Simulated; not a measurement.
Total energies of Al(CO)F3 (AlCOF3) from the program at r2SCAN-D4/def2-TZVP, gas phase (1 Eh = 27.2114 eV = 2625.5 kJ/mol). The reference geometry is relaxed at r2SCAN-D4/def2-SVP.

| state | geometry | energy (Eh) |
| --- | --- | --- |
| charge 0 singlet | reference | -655.51475 |
| charge 1 doublet | reference | -655.03595 |
| free Al atom (doublet) | – | -242.33055 |
| free C atom (triplet) | – | -37.83292 |
| free O atom (triplet) | – | -75.05861 |
| free F atom (doublet) | – | -99.72763 |

Task: Work out the vertical ionisation energy to the doublet.

Result: E(charge 1 doublet) − E(charge 0 singlet) = -655.03595 − (-655.51475) = 0.47880 Eh = 13.03 eV. For comparison, −ε of the highest occupied level is 9.49 eV at this level, 3.54 eV less.

Task: What is the binding energy per atom against free atoms?

Result: Atoms: 1 × (-242.33055) + 1 × (-37.83292) + 1 × (-75.05861) + 3 × (-99.72763) = -654.40497 Eh. Binding: -654.40497 − (-655.51475) = 1.10978 Eh = 30.20 eV, or 5.03 eV for each of 6 atoms (no zero-point energy, no counterpoise term).

Timing: of two timed runs behind this (r2SCAN-D4/def2-TZVP single point; inputs of 6 atoms), the shorter needed 2.1 s of wall time and the longer 7.5 s, on 4 threads of Intel Xeon at 2.6 GHz. The hosts were shared, so the times are rough. The program was a development build.
